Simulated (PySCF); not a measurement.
C3H11ClSi2. Atoms are numbered in the order given.

```xyz
17

C     -1.4059    -1.5178     0.7053
Si    -0.7785     0.1275     0.0807
C     -2.1406     1.4043     0.0065
Cl    -0.0939    -0.1691    -1.8774
C      0.6783     0.7257     1.0951
Si     2.2936    -0.2170     0.8583
H     -2.2243    -1.8871     0.0688
H     -0.6051    -2.2723     0.7045
H     -1.7876    -1.4197     1.7344
H     -1.7705     2.3482    -0.4213
H     -2.5271     1.6119     1.0175
H     -2.9766     1.0506    -0.6160
H      0.8660     1.7896     0.8699
H      0.3893     0.6718     2.1601
H      2.9272     0.1316    -0.4460
H      2.0522    -1.6928     0.9008
H      3.2516     0.1228     1.9567
```

Geometry optimised at PBE0-D3(BJ)/def2-SVP. This is a generated structure with no PubChem entry under its InChIKey; it may be hypothetical. One conformer was computed; it need not be the lowest.

Computed with HF/def2-TZVP run with PySCF.

ESP charges are fitted to the potential on shells at 1.4 to 2.0 van der Waals radii. Atomic charges (e):

| atom | meta-Löwdin | IAO | Mulliken | ESP fit |
|---|---|---|---|---|
| C1 | -0.58 | -0.71 | (withheld) | -0.77 |
| Si2 | 1.12 | 1.29 | (withheld) | 0.95 |
| C3 | -0.57 | -0.71 | (withheld) | -0.88 |
| Cl4 | -0.39 | -0.40 | (withheld) | -0.30 |
| C5 | -0.72 | -0.88 | (withheld) | -0.59 |
| Si6 | 0.67 | 0.82 | 0.33 | 0.39 |
| H7 | 0.11 | 0.14 | 0.13 | 0.19 |
| H8 | 0.12 | 0.14 | 0.14 | 0.18 |
| H9 | 0.11 | 0.13 | 0.12 | 0.19 |
| H10 | 0.11 | 0.14 | 0.13 | 0.20 |
| H11 | 0.11 | 0.13 | 0.12 | 0.21 |
| H12 | 0.11 | 0.14 | 0.13 | 0.22 |
| H13 | 0.12 | 0.15 | 0.13 | 0.16 |
| H14 | 0.11 | 0.14 | 0.13 | 0.16 |
| H15 | -0.13 | -0.17 | -0.04 | -0.10 |
| H16 | -0.15 | -0.18 | -0.06 | -0.10 |
| H17 | -0.14 | -0.18 | -0.07 | -0.11 |

Q: What belongs in the gaps? (Estimate from the structure and the level; the computed values follow.)

A: 
- C1, Mulliken: -0.49
- Si2, Mulliken: 0.71
- C3, Mulliken: -0.48
- Cl4, Mulliken: -0.36
- C5, Mulliken: -0.54

Q: Give the Mayer and Wiberg (Löwdin basis) orders of the bonds. (The exact figures need the calculation; the answer reports its results.)

A: 
```tsv
bond	Mayer	Wiberg
C1–Si2	1.00	1.16
Si2–C3	1.01	1.16
Si2–Cl4	1.02	1.63
Si2–C5	0.97	1.12
C5–Si6	0.95	1.18
C1–H7	0.96	0.90
C1–H8	0.96	0.90
C1–H9	0.95	0.90
C3–H10	0.96	0.91
C3–H11	0.95	0.90
C3–H12	0.96	0.91
C5–H13	0.94	0.84
C5–H14	0.93	0.84
Si6–H15	0.98	0.96
Si6–H16	0.97	0.95
Si6–H17	0.97	0.95
```
